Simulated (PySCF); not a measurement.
C$_{2}$H$_{7}$Si, charge +1, singlet, at a GFN2-xTB geometry (a state made from the parent by changing its charge); B3LYP/pcseg-1 run with PySCF.

Input for PySCF:
```python
from pyscf import gto, scf, dft

mol = gto.Mole()
mol.atom = '''
    C    -1.626243    0.421561    0.240934
    Si   -0.015175   -0.467704   -0.113144
    C     1.649612    0.389614   -0.044192
    H    -1.755317    1.289424   -0.408521
    H    -2.494382   -0.226388    0.097462
    H    -1.661312    0.789338    1.268060
    H    -0.050438   -1.881064   -0.456824
    H     2.130270    0.408744   -1.024344
    H     2.338490   -0.123007    0.630506
    H     1.564934    1.423764    0.297223
'''
mol.basis = 'pcseg-1'
mol.charge = 1
mol.spin = 0
mol.verbose = 4
mol.build()

mf = dft.UKS(mol)
mf.xc = 'b3lyp'
mf.kernel()
```

Q: Predict the main parts of the log of this PySCF run.

A: 
```
PySCF version 2.14.0

[INPUT] verbose = 4
[INPUT] num. atoms = 10
[INPUT] num. electrons = 32
[INPUT] charge = 1
[INPUT] spin (= nelec alpha-beta = 2S) = 0
[INPUT] symmetry False subgroup None
[INPUT] Mole.unit = angstrom
[INPUT] Symbol           X                Y                Z      unit          X                Y                Z       unit  Magmom
[INPUT]  1 C     -1.626243000000   0.421561000000   0.240934000000 AA   -3.073153881991   0.796634834798   0.455299274096 Bohr   0.0
[INPUT]  2 Si    -0.015175000000  -0.467704000000  -0.113144000000 AA   -0.028676593940  -0.883832467364  -0.213811172638 Bohr   0.0
[INPUT]  3 C      1.649612000000   0.389614000000  -0.044192000000 AA    3.117314891796   0.736263754296  -0.083510776897 Bohr   0.0
[INPUT]  4 H     -1.755317000000   1.289424000000  -0.408521000000 AA   -3.317068391793   2.436658218441  -0.771992806133 Bohr   0.0
[INPUT]  5 H     -2.494382000000  -0.226388000000   0.097462000000 AA   -4.713698830045  -0.427811317888   0.184176487552 Bohr   0.0
[INPUT]  6 H     -1.661312000000   0.789338000000   1.268060000000 AA   -3.139424687453   1.491632639712   2.396286109516 Bohr   0.0
[INPUT]  7 H     -0.050438000000  -1.881064000000  -0.456824000000 AA   -0.095314006271  -3.554695782779  -0.863272247128 Bohr   0.0
[INPUT]  8 H      2.130270000000   0.408744000000  -1.024344000000 AA    4.025626871377   0.772414215059  -1.935729617341 Bohr   0.0
[INPUT]  9 H      2.338490000000  -0.123007000000   0.630506000000 AA    4.419105645034  -0.232449541404   1.191483659895 Bohr   0.0
[INPUT] 10 H      1.564934000000   1.423764000000   0.297223000000 AA    2.957296663020   2.690524026015   0.561670067922 Bohr   0.0

nuclear repulsion = 104.788568109469
number of shells = 23
number of NR pGTOs = 143
number of NR cGTOs = 81
basis = pcseg-1
ecp = {}

******** <class 'pyscf.dft.uks.UKS'> ********
method = UKS
initial guess = minao
damping factor = 0
level_shift factor = 0
DIIS = <class 'pyscf.scf.diis.CDIIS'>
diis_start_cycle = 1
diis_space = 8
diis_damp = 0
SCF conv_tol = 1e-09
SCF conv_tol_grad = None
SCF max_cycles = 50
direct_scf = True
direct_scf_tol = 1e-13
number electrons alpha = 16  beta = 16
XC library pyscf.dft.libxc version 7.1.2
    S. Lehtola, C. Steigemann, M. J. T. Oliveira, and M. A. L. Marques,  SoftwareX 7, 1–5 (2018)
XC functionals = b3lyp
    P. J. Stephens, F. J. Devlin, C. F. Chabalowski, and M. J. Frisch,  J. Phys. Chem. 98, 11623 (1994)
radial grids:
    Treutler-Ahlrichs [JCP 102, 346 (1995); DOI:10.1063/1.469408] (M4) radial grids

becke partition: Becke, JCP 88, 2547 (1988); DOI:10.1063/1.454033
pruning grids: <function nwchem_prune>
grids dens level: 3
symmetrized grids: False
atomic radii adjust function: <function treutler_atomic_radii_adjust>
small_rho_cutoff = 0
Set gradient conv threshold to 3.16228e-05
tot grids = 116072
init E= -369.725925696733
cycle= 1 E= -369.565120526141  delta_E= 0.161  |g|= 0.322  |ddm|= 2.02
cycle= 2 E= -369.538082785681  delta_E= 0.027  |g|= 0.382  |ddm|= 0.785
cycle= 3 E= -369.624961201043  delta_E= -0.0869  |g|= 0.0208  |ddm|= 0.428
cycle= 4 E= -369.625211813462  delta_E= -0.000251  |g|= 0.00728  |ddm|= 0.0368
cycle= 5 E= -369.625246034379  delta_E= -3.42e-05  |g|= 0.000939  |ddm|= 0.0115
cycle= 6 E= -369.62524665911  delta_E= -6.25e-07  |g|= 0.00017  |ddm|= 0.00143
cycle= 7 E= -369.625246678463  delta_E= -1.94e-08  |g|= 4.38e-05  |ddm|= 0.000271
cycle= 8 E= -369.625246679624  delta_E= -1.16e-09  |g|= 2.21e-05  |ddm|= 6.28e-05
cycle= 9 E= -369.625246679924  delta_E= -3.01e-10  |g|= 9.6e-06  |ddm|= 2.83e-05
Extra cycle  E= -369.625246679932  delta_E= -7.84e-12  |g|= 1.13e-05  |ddm|= 1.98e-05
converged SCF energy = -369.625246679932  <S^2> = 3.1821656e-11  2S+1 = 1
```
